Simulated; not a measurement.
Program: an electronic-structure code.

Input file:

```yaml
crystal:
  lattice:
    - [9.864, 0.0, 0.0]
    - [-4.932, 8.542475, 0.0]
    - [0.0, 0.0, 11.0]
  atoms:
    - { symbol: C, position: [-0.00039659, 0.00107666, 0.07601736] }
    - { symbol: C, position: [0.16631967, 0.08445165, 0.07608363] }
    - { symbol: C, position: [-0.0003666, 0.25110353, 0.07601136] }
    - { symbol: C, position: [0.16631108, 0.33444951, 0.07603351] }
    - { symbol: C, position: [-0.00037012, 0.50109834, 0.07594582] }
    - { symbol: C, position: [0.16630958, 0.58442489, 0.07598525] }
    - { symbol: C, position: [-0.00039323, 0.75108081, 0.0758629] }
    - { symbol: C, position: [0.16630071, 0.83442955, 0.07593416] }
    - { symbol: C, position: [0.24968072, 0.00111581, 0.07599686] }
    - { symbol: C, position: [0.41634759, 0.08445696, 0.07597525] }
    - { symbol: C, position: [0.24967412, 0.25114627, 0.0760723] }
    - { symbol: C, position: [0.41633967, 0.33446032, 0.07600538] }
    - { symbol: C, position: [0.24966373, 0.50111133, 0.07600482] }
    - { symbol: C, position: [0.41632886, 0.5844478, 0.07597575] }
    - { symbol: C, position: [0.24966221, 0.75110209, 0.07598708] }
    - { symbol: C, position: [0.41633894, 0.83445066, 0.07598242] }
    - { symbol: C, position: [0.49966185, 0.00111405, 0.07595639] }
    - { symbol: C, position: [0.66631447, 0.08444074, 0.07594968] }
    - { symbol: C, position: [0.49965892, 0.25111688, 0.07597033] }
    - { symbol: C, position: [0.66631525, 0.33444491, 0.07593503] }
    - { symbol: C, position: [0.49966329, 0.5011206, 0.07595943] }
    - { symbol: C, position: [0.66631548, 0.58444503, 0.07590504] }
    - { symbol: C, position: [0.49966235, 0.75111286, 0.07596369] }
    - { symbol: C, position: [0.66631651, 0.83443218, 0.07593558] }
    - { symbol: C, position: [0.74962699, 0.00109511, 0.07596261] }
    - { symbol: C, position: [0.91628397, 0.08443466, 0.07601293] }
    - { symbol: C, position: [0.74963534, 0.25110249, 0.07594367] }
    - { symbol: C, position: [0.91629576, 0.33443165, 0.07596837] }
    - { symbol: C, position: [0.74962528, 0.50110136, 0.07590641] }
    - { symbol: C, position: [0.91628227, 0.58442125, 0.07588864] }
    - { symbol: C, position: [0.74963226, 0.75109522, 0.07589076] }
    - { symbol: C, position: [0.91627061, 0.83440683, 0.07588578] }
    - { symbol: S, position: [0.09175385, 0.89005214, 0.45854564] }
    - { symbol: H, position: [0.12382428, 0.79756688, 0.38771115] }
    - { symbol: H, position: [0.11154643, 0.98561308, 0.36374441] }
basis:
  ecutwfc: 420.0
kpoints:
  mp_grid: { grid: [2, 2, 1] }
hamiltonian:
  xc: pbe
scf:
  occupations: { method: gaussian, width: 0.05 }
  lower_state_search: "off"
  max_iter: 56
neb:
  images: 5
  f_tol: 0.03
  initial_path: idpp
  max_iterations: 8
  optimiser: lbfgs
  final_atoms:
    - { symbol: C, position: [-0.00106197, -0.00731473, 0.07326122] }
    - { symbol: C, position: [0.16561306, 0.07598803, 0.07337937] }
    - { symbol: C, position: [-0.00106583, 0.24267287, 0.07333159] }
    - { symbol: C, position: [0.16561553, 0.32604731, 0.07346332] }
    - { symbol: C, position: [-0.00102233, 0.49269208, 0.07337881] }
    - { symbol: C, position: [0.16564747, 0.5760424, 0.07340493] }
    - { symbol: C, position: [-0.00102638, 0.74269866, 0.07335518] }
    - { symbol: C, position: [0.16564943, 0.82601978, 0.07338074] }
    - { symbol: C, position: [0.24899707, -0.00731204, 0.07339856] }
    - { symbol: C, position: [0.41567551, 0.07603814, 0.07340594] }
    - { symbol: C, position: [0.24899336, 0.2427049, 0.07350169] }
    - { symbol: C, position: [0.41570461, 0.3260618, 0.07349067] }
    - { symbol: C, position: [0.2489974, 0.49273395, 0.07345347] }
    - { symbol: C, position: [0.41566924, 0.57605573, 0.07342463] }
    - { symbol: C, position: [0.24899852, 0.74270349, 0.07339046] }
    - { symbol: C, position: [0.41566643, 0.82604138, 0.07337711] }
    - { symbol: C, position: [0.49900893, -0.00729375, 0.07337054] }
    - { symbol: C, position: [0.6656692, 0.07603704, 0.07332774] }
    - { symbol: C, position: [0.49901608, 0.24270831, 0.07342496] }
    - { symbol: C, position: [0.66567178, 0.32603886, 0.07338006] }
    - { symbol: C, position: [0.49901087, 0.49272637, 0.07343544] }
    - { symbol: C, position: [0.66566875, 0.57604995, 0.07337714] }
    - { symbol: C, position: [0.49900621, 0.7427194, 0.07337292] }
    - { symbol: C, position: [0.66566502, 0.82605179, 0.07331732] }
    - { symbol: C, position: [0.74898908, -0.00729523, 0.07327447] }
    - { symbol: C, position: [0.91562689, 0.07602377, 0.07324194] }
    - { symbol: C, position: [0.74898547, 0.24269551, 0.07334185] }
    - { symbol: C, position: [0.91563535, 0.32602693, 0.07334666] }
    - { symbol: C, position: [0.74898581, 0.49270156, 0.07337602] }
    - { symbol: C, position: [0.91564705, 0.57602842, 0.07337149] }
    - { symbol: C, position: [0.74898039, 0.74270846, 0.07332338] }
    - { symbol: C, position: [0.91563436, 0.82603139, 0.07329692] }
    - { symbol: S, position: [0.10397532, 1.15275148, 0.45549128] }
    - { symbol: H, position: [0.17494165, 1.20735371, 0.34681453] }
  order_check: true
```

Launched with:

```bash
$ dft run input.yaml --threads 2 --pin off --max-ram 5120MiB --backend cpu --events-out ev --progress --plain --runs-dir out
```

Question: What happens when this is run?

Answer: The program refused the input.

```
Error: invalid value for `neb.final_atoms`: lists 34 atoms but crystal.atoms has 35 — the final endpoint must contain the same atoms in the same order
```

Cost: the PBE path search behind this (35 atoms in its input) lasted 0.02 s of wall time on 2 threads of Intel Xeon Platinum 8488C (Sapphire Rapids). The host was shared, so the time is rough. The program was a development build.
